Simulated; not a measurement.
`C=C[Se]CC` + `BNCO` → `BNCOC=C` + `CC[SeH]`  (substitution at a C–Se bond)

Calculated with an electronic-structure code (gas phase, PBE0-D4/def2-TZVP geometries, no zero-point term in ΔE). CCSD(T)/CBS is the MP2 limit (def2-TZVPP, def2-QZVPP) plus CCSD(T) − MP2 in def2-TZVPP, frozen cores. Functionals use def2-TZVPP. B3LYP here is the variant with VWN-RPA as its local correlation; programs differ in this. For Se outer-core shells are correlated without core-valence functions, which leaves a few kJ/mol of doubt a bond. Scalar relativity is left out up to krypton. One conformer a species, not always the lowest.

| level | ΔE (kJ/mol) | difference from CCSD(T)/CBS |
| --- | --- | --- |
| PBE-D4 | 21.7 | -4.0 |
| B3LYP-D4 | 18.6 | -7.1 |
| B2PLYP | 18.9 | -6.8 |
| PBE | 18.5 | -7.2 |
| HF/def2-TZVPP | 4.0 | -21.7 |
| SCS-MP2/def2-TZVPP | 26.5 | 0.8 |
| CCSD/def2-TZVPP | 21.6 | -4.1 |
| HF/def2-QZVPP | 3.7 | -22.0 |
| MP2/def2-QZVPP | 32.4 | 6.7 |
| MP2/CBS(def2) | 33.1 | 7.4 |
| CCSD(T)/CBS | 25.7 | 0 |

Largest T1 diagnostic among the species: 0.013.

The D4 term adds +5.5 kJ/mol with B3LYP and +2.9 kJ/mol with PBE0; it sums over pairs of atoms, weighted by their polarisabilities, and B3LYP, whose exchange is more repulsive, gets the larger term. In def2-TZVPP, CCSD(T) changes the Hartree–Fock value by +20.2 kJ/mol (the triples alone add +2.5 kJ/mol) and MP2 changes it by +27.6 kJ/mol.

CCSD(T)/CBS has its own doubt, a few kJ/mol and more with outer-core shells, so smaller differences from it don't rank the levels.

Wall-clock times of runs on species here (9 to 14 atoms): PBE-D4/def2-TZVPP single point (4 runs), 2.1 to 3.4 s each on 2 to 4 threads, plus one NVIDIA H100 GPU for one of the runs; PBE0-D4/def2-TZVP vibrational analysis (2 runs), 1.9 to 2.3 min each on 2 threads. They ran on various AMD EPYC, Arm Neoverse and Intel Xeon processors (where recorded). Some hosts and some GPUs were shared, and the program was a development build.
